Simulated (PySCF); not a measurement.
# Electron correlation in Li⁻ (lithium, charge -1)

[He] 2s2, closed-shell 1S. Computed with PySCF 2.14 in dyall-acv3z (15s9p3d, 57 functions), with the spin-free X2C one-electron Hamiltonian (Gaussian nucleus). Frozen: 1s2; 2 electrons correlated; the 9 highest virtual orbitals of each spin left out.

With two correlated electrons CCSD is exact within the correlated space (frozen core and kept virtual orbitals).

```csv
level,correlation energy (mhartree)
CCSD,-27.15
```

Diagnostics: T1 = 0.056, D1 = 0.0796, largest double amplitude 0.105.

T1 exceeds 0.03, a sign that the reference determinant is poor.

Cost of the coupled-cluster step: of the order of 0.9 core-seconds, for 2 correlated electrons.
